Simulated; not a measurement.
## A correction line for PBE-D4/def2-TZVPP: vertical ionisation energy

The vertical ionisation energy (cation less neutral) in eV of 8 molecular compounds of Sn: x at PBE-D4/def2-TZVPP, y at CCSD(T)/def2-TZVPP. Shapes, held fixed at every level: PBE0-D4/def2-TZVP. Flexible molecules stand in one conformer, not always the lowest. Programs: an electronic-structure code.

| molecule | x (eV) | y (eV) |
| --- | --- | --- |
| C2H6OSn (SMILES C[CH2][Sn][OH]) | 8.15 | 8.35 |
| C2H6OSn (SMILES C[O][Sn][CH3]) | 8.38 | 8.52 |
| CH3ClSSn (SMILES C[S][Sn][Cl]) | 8.93 | ? |
| Sn(NH2)Br | 9.16 | 9.64 |
| CH3FOSn (SMILES C[O][Sn][F]) | 9.66 | 10.25 |
| SnCl2 (SMILES [Cl][Sn][Cl]) | 9.90 | 10.14 |
| Sn(OH)F | 9.98 | 10.28 |
| SnClF (SMILES [F][Sn][Cl]) | 10.34 | 10.59 |

Q: Fit y = c + s·x to the known rows and predict y for CH3ClSSn.

A: 
1. Means of the 7 rows: x = 9.3671, y = 9.681.
2. Σ(Δx)² = 4.1905, Σ(Δx·Δy) = 4.4372, so the slope is 4.4372/4.1905 = 1.0589.
3. Intercept: 9.681 − (1.0589) × 9.3671 = -0.238. The largest residual of the fit is 0.26.
4. CH3ClSSn: -0.238 + 1.0589 × 8.93 = 9.22 eV.

CCSD(T)/def2-TZVPP gives 9.15 eV, so the prediction is off by +0.07 eV, within the largest residual. Uncorrected, PBE-D4/def2-TZVPP misses CH3ClSSn by -0.22 eV, and the other rows by 0.31 on average. The line removes about 65 % of this miss. Left out in turn, the other rows are missed by 0.17 eV on average. Cations run unrestricted. For atoms past krypton def2 sets carry core potentials with scalar relativity. Relativity is left out for Br. Outer-core shells of Br, Sn are correlated, in sets that cover them unevenly.

Wall times with 3 to 10 atoms in the input: PBE-D4/def2-TZVPP single point (8 runs), 0.65 to 7.5 s each on 2 to 4 threads; CCSD(T)/def2-TZVPP single point (8 runs), 3.8 to 9 s each on 2 to 4 threads, plus one NVIDIA H100 GPU for 5 of the runs. They ran on 2 to 4 threads of AMD EPYC 7R13 or Arm Neoverse V2 (where recorded), plus one NVIDIA H100 GPU for 5 of the runs. The times give a sense of scale, and aren't a controlled comparison. Some hosts and some GPUs were shared, so the times are rough. The program was a development build.
